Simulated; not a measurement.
`[K][Br]` + CH₃SH → `C[S][K]` + HBr at 400 K and 1 bar (ligand exchange at a K–Br bond).

Gas-phase electronic energies from the program, PBE0-D4/def2-TZVP geometries. CBS: MP2 limit from def2 TZ/QZ plus the TZ coupled-cluster correction, frozen cores. This one scheme is used for every species. For Br, K outer-core shells are correlated without core-valence functions, which leaves a few kJ/mol of doubt a bond. Scalar relativity is left out up to krypton.

```json
{"species": "`[K][Br]`", "CCSD(T)/CBS energy (Eh)": "-3172.84244", "H − E (kJ/mol)": "15.1", "S (J/(mol·K))": "261.4"}
{"species": "CH₃SH", "CCSD(T)/CBS energy (Eh)": "-438.22835", "H − E (kJ/mol)": "138.7", "S (J/(mol·K))": "269.4"}
{"species": "`C[S][K]`", "CCSD(T)/CBS energy (Eh)": "-1037.10009", "H − E (kJ/mol)": "121.7", "S (J/(mol·K))": "348.7"}
{"species": "HBr", "CCSD(T)/CBS energy (Eh)": "-2573.91920", "H − E (kJ/mol)": "27.6", "S (J/(mol·K))": "207.2"}
```

H − E and S are ideal-gas, rigid-rotor, harmonic terms from PBE0-D4/def2-TZVP. 1 Eh = 2625.50 kJ/mol, R = 8.31446 J/(mol·K).

**Question.** By hand: ΔE, ΔH, ΔS and ΔG.

**Answer.** ΔE = (-1037.10009) + (-2573.91920) − (-3172.84244) − (-438.22835) = 0.05150 Eh = 135.2 kJ/mol. Δ(H − E) = 121.7 + 27.6 − 15.1 − 138.7 = -4.5, so ΔH = 130.7 kJ/mol. ΔS = 348.7 + 207.2 − 261.4 − 269.4 = 25.1 J/(mol·K). ΔG = 130.7 − 400 × (25.1)/1000 = 120.7 kJ/mol.

**Question.** By hand: the equilibrium constant, and the temperature at which ΔG would vanish if ΔH and ΔS stayed fixed.

**Answer.** log₁₀ K = −ΔG/(RT ln 10) = -15.8. ΔG = 0 at ΔH/ΔS = 5207 K, far beyond where these terms or the molecules hold.

ΔH outweighs TΔS. A doubt of 5 kJ/mol in ΔE shifts log₁₀ K by 0.7 here. Modes under 60 cm⁻¹, often nearly free rotors, make the harmonic entropy too high. These are equilibria of isolated gas molecules and say nothing of rates. Largest T1 diagnostic: 0.009 (customary marks: 0.02 for closed shells, 0.045 for open ones).

Wall times of runs on species here (2 to 6 atoms): PBE0-D4/def2-TZVP relaxation (4 runs), 2.5 to 29 s each; PBE0-D4/def2-TZVP vibrational analysis (4 runs), 3.5 to 90 s each. They ran on 2 to 4 threads of AMD EPYC 7R13 or Intel Xeon 6975P-C (where recorded). Some hosts were shared with other jobs. The program was a development build.
